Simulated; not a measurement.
Results of a calculation; reference values are marked as such.
The table gives one normalised radial function P(r) = r R(r) of Ac81+ in [He] 2s2 2p4 (r in bohr). Code: a radial shooting solver on a logarithmic mesh with Libxc functionals. Model: scalar-relativistic Kohn-Sham, LDA (Slater exchange, VWN5 correlation), spin-polarised, spherical densities, finite nucleus; open shells are filled with parallel spins first (spin-orbit coupling, left out, can overturn this in heavy ions); Fermi nuclear charge, rms radius 5.6697 fm.

| r | P |
|---|---|
| 0.0009887 | 2.7699 |
| 0.001308 | 3.3352 |
| 0.001731 | 3.9781 |
| 0.00229 | 4.6870 |
| 0.00303 | 5.4339 |
| 0.004009 | 6.1674 |
| 0.005305 | 6.8066 |
| 0.007019 | 7.2392 |
| 0.009287 | 7.3321 |
| 0.01229 | 6.9619 |
| 0.01626 | 6.0700 |
| 0.02151 | 4.7283 |
| 0.02846 | 3.1740 |
| 0.03766 | 1.7505 |
| 0.04983 | 0.7447 |
| 0.06593 | 0.2249 |
| 0.08724 | 0.0432 |
| 0.1154 | 0.0046 |
| 0.1527 | 0.0002 |
| 0.2021 | 0.0000 |

Which n and l does it have? It may be an empty orbital.

Answer. n = 1, l = 0: the number of nodes gives n - l - 1 = 0, the rise at small r (about r^(l+1), flatter next to the nucleus through relativity) gives l, and the extent must fit the shell. The curve is that of 1s down; the table hardly tells the two spins apart. 1s down: eigenvalue -116073 eV, 0 radial nodes, <r> = 0.0143 bohr, 90 % of the charge inside 0.0264 bohr.

Timing: the run behind this needed 0.07 s on one thread (processor not recorded).
